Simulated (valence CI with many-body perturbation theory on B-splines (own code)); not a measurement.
**Missing levels of Mc XLIII**

Calculated by configuration interaction combined with many-body perturbation theory (CI+MBPT): five valence electrons over a frozen Dirac-Fock core [Xe] 4f14, a basis of 7 s, 7 p, 8 d, 6 f, 4 g, 1 h functions for each j, with the one-electron correlation potential Σ1, the two-electron term Σ2, the three-electron term Σ3, Breit, model QED; selected CI, second order for the rest (own B-spline code, finite nucleus).

No measured spectrum was set against this ion. As an estimate, large intervals hold to a few tenths of a per cent, small ones and those within an open d or f shell to about a per cent. The list stops below the first excitations out of the core. Only levels of the ground parity were solved; by the run's estimate the other parity begins above the list, which can be wrong where configurations are misplaced. The start configuration was taken from a lighter ion of the sequence.

| Level | E (cm⁻¹) |
| --- | --- |
| (5d3/2^4 5d5/2) J=5/2 | 0 |
| (5d3/2^3 5d5/2^2) J=5/2 [a] | ? |
| (5d3/2^3 5d5/2^2) J=7/2 [a] | ? |
| (5d3/2^3 5d5/2^2) J=3/2 [a] | ? |
| (5d3/2^3 5d5/2^2) J=11/2 | ? |
| (5d3/2^3 5d5/2^2) J=9/2 | 389470 |
| (5d3/2^3 5d5/2^2) J=5/2 [b] | 399230 |
| (5d3/2^3 5d5/2^2) J=7/2 [b] | 410070 |
| (5d3/2^3 5d5/2^2) J=1/2 | 411200 |
| (5d3/2^3 5d5/2^2) J=3/2 [b] | 460310 |
| (5d3/2^2 5d5/2^3) J=5/2 [a] | 703280 |
| (5d3/2^2 5d5/2^3) J=7/2 [a] | 728810 |
| (5d3/2^2 5d5/2^3) J=11/2 | 733980 |
| (5d3/2^2 5d5/2^3) J=9/2 [a] | 737280 |
| (5d3/2^2 5d5/2^3) J=1/2 [a] | 746700 |
| (5d3/2^2 5d5/2^3) J=13/2 | 751330 |
| (5d3/2^2 5d5/2^3) J=3/2 [a] | ? |
| (5d3/2^2 5d5/2^3) J=5/2 [b] | 755190 |
| (5d3/2^2 5d5/2^3) J=9/2 [b] | ? |
| (5d3/2^2 5d5/2^3) J=7/2 [b] | 777880 |

Levels are named by their leading jj configuration (3d3/2^4 stands for four electrons in 3d with j = 3/2), which in mixed levels can hold well under half, so a name can repeat and another be missing. Letters in brackets count levels of one name in rising energy.

Task: The levels stand in rising order. What does the calculation give for the missing energies?

Result: (5d3/2^3 5d5/2^2) J=5/2 [a] 337990; (5d3/2^3 5d5/2^2) J=7/2 [a] 368980; (5d3/2^3 5d5/2^2) J=3/2 [a] 373520; (5d3/2^3 5d5/2^2) J=11/2 377030; (5d3/2^2 5d5/2^3) J=3/2 [a] 753410; (5d3/2^2 5d5/2^3) J=9/2 [b] 773040.

Run time: the run behind this needed 4.8 min of wall time on one thread of AMD EPYC 7B13 (Zen 3). The host was shared with other jobs, which can slow a run.
